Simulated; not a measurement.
Results of a calculation; reference values are marked as such.
All-electron atom: Tl IV in [Xe] 4f14 5d8 5f2 (not the ground configuration).

Code: a radial shooting solver on a logarithmic mesh with Libxc functionals. Model: scalar-relativistic Kohn-Sham, LDA (Slater exchange, VWN5 correlation), spin-polarised, spherical densities, finite nucleus; open shells are filled with parallel spins first (spin-orbit coupling, left out, can overturn this in heavy ions); Fermi nuclear charge, rms radius 5.4759 fm.

Energy parts (eV):
total: -550347.42
kinetic: 619313.17
electron-nucleus: -1368982.91
Hartree: 209274.25
exchange-correlation: -9951.93

Orbitals (lengths in bohr, moments of r in powers of bohr; r(max) is where P^2 peaks):
| orbital | occ. | eigenvalue (eV) | r(max) | <1/r> |
|---|---|---|---|---|
| 1s up | 1 | -85558.94 | 0.01004 | 99.30 |
| 1s down | 1 | -85558.93 | 0.01004 | 99.30 |
| 2s up | 1 | -15274.06 | 0.05819 | 23.32 |
| 2s down | 1 | -15273.86 | 0.05819 | 23.32 |
| 2p up | 3 | -13154.34 | 0.04834 | 20.59 |
| 2p down | 3 | -13154.18 | 0.04833 | 20.59 |
| 3s up | 1 | -3679.957 | 0.1641 | 8.642 |
| 3s down | 1 | -3679.831 | 0.1641 | 8.642 |
| 3p up | 3 | -3069.554 | 0.1639 | 7.846 |
| 3p down | 3 | -3069.422 | 0.1639 | 7.846 |
| 3d up | 5 | -2434.563 | 0.1334 | 7.373 |
| 3d down | 5 | -2434.392 | 0.1334 | 7.373 |
| 4s up | 1 | -855.6224 | 0.3691 | 3.720 |
| 4s down | 1 | -855.3970 | 0.3691 | 3.719 |
| 4p up | 3 | -655.3459 | 0.3891 | 3.349 |
| 4p down | 3 | -655.1217 | 0.3891 | 3.349 |
| 4d up | 5 | -420.1053 | 0.3955 | 3.008 |
| 4d down | 5 | -419.8459 | 0.3955 | 3.009 |
| 5s up | 1 | -175.7165 | 0.8061 | 1.562 |
| 5s down | 1 | -174.4686 | 0.8049 | 1.566 |
| 4f up | 7 | -159.5497 | 0.3573 | 2.607 |
| 4f down | 7 | -159.2170 | 0.3572 | 2.609 |
| 5p up | 3 | -120.1917 | 0.9002 | 1.341 |
| 5p down | 3 | -118.6942 | 0.8984 | 1.345 |
| 5d up | 5 | -57.1560 | 1.090 | 1.019 |
| 5d down | 3 | -55.3663 | 1.087 | 1.023 |
| 5f up | 2 | -14.6481 | 2.541 | 0.4086 |
| 5f down | 0 | -12.9955 | 2.647 | 0.3880 |

The highest occupied level is 5f up at -14.648 eV. Summed over all electrons, <r^2> = 53.12 bohr^2, which gives a Langevin (diamagnetic) susceptibility term of -42.1 x 10^-6 cm^3/mol. The density falls to 0.001 e/bohr^3 at r = 4.52 bohr.

Cost: the run behind this took 0.42 s on one thread (processor not recorded).
